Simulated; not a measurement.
Input:

Input:
```yaml
crystal:
  periodic: [false, false, false]
  atoms:
    - {symbol: Ag, position_ang: [-0.00000000, -0.00000000, -0.63988361]}
    - {symbol: C, position_ang: [0.00000000, 0.00000000, 1.51185450]}
    - {symbol: O, position_ang: [0.00000000, 0.00000000, 2.62542533]}
basis:
  gaussian:
    orbitals: def2-TZVPD
hamiltonian:
  xc: {name: B97M-V}
total_charge: 1
output: {forces: true}
```

Problem. Predict the final energy.

Solution. -260.05825 Eh (B97M-V/def2-TZVPD). The basis has 117 functions.
